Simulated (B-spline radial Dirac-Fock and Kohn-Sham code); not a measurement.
## Energy-loss ionisation edge M3 of Fr

System: neutral francium, [Rn] 7s1. Calculated with a radial B-spline solver, using the first Born approximation with generalised oscillator strengths from a Dirac-Hartree-Slater potential (longitudinal and transverse terms; continuum final states only, so no white lines or fine structure). The edge is taken at 3663.0 eV (tabulated value).

The run's input, task.json:

```json
{"items": [{
  "Z": 87,
  "q": 0,
  "cfg": [[1, 0, 2], [2, 0, 2], [2, 1, 6], [3, 0, 2], [3, 1, 6], [3, 2, 10], [4, 0, 2], [4, 1, 6], [4, 2, 10], [4, 3, 14], [5, 0, 2], [5, 1, 6], [5, 2, 10], [6, 0, 2], [6, 1, 6], [7, 0, 1]],
  "A": 223,
  "rrms": 5.6951,
  "do": "eels",
  "beams": [[60, 10], [60, 20], [60, 50], [60, 100], [80, 5], [80, 20], [100, 100], [120, 10], [120, 20], [120, 50], [200, 5], [200, 10], [300, 5], [300, 50]],
  "edges": {"M3": 3663.0}
}]}
```

Command: `python xray2_run.py task.json out`

Edge shape dσ/dE in barn per eV:

| E − edge (eV) | 80 kV, 5 mrad | 80 kV, 20 mrad | 120 kV, 10 mrad |
| --- | --- | --- | --- |
| 1 | 0.0123 | 0.155 | 0.0700 |
| 3 | 0.0108 | 0.138 | 0.0610 |
| 6 | 0.0114 | 0.153 | 0.0626 |
| 10 | 0.00902 | 0.118 | 0.0505 |
| 15 | 0.00844 | 0.109 | 0.0474 |
| 20 | 0.00832 | 0.108 | 0.0469 |
| 30 | 0.00829 | 0.107 | 0.0468 |
| 40 | 0.00820 | 0.106 | 0.0464 |
| 50 | 0.00807 | 0.104 | 0.0457 |
| 65 | 0.00790 | 0.102 | 0.0448 |
| 80 | 0.00778 | 0.101 | 0.0441 |
| 100 | 0.00760 | 0.0987 | 0.0432 |
| 125 | 0.00737 | 0.0958 | 0.0419 |
| 150 | 0.00715 | 0.0932 | 0.0407 |
| 200 | 0.00673 | 0.0881 | 0.0384 |
| 250 | 0.00634 | 0.0833 | 0.0363 |
| 300 | 0.00597 | 0.0789 | 0.0343 |

For the first setting the maximum lies 1 eV above the edge. The intensity 300 eV above the edge is 49 % of the maximum.
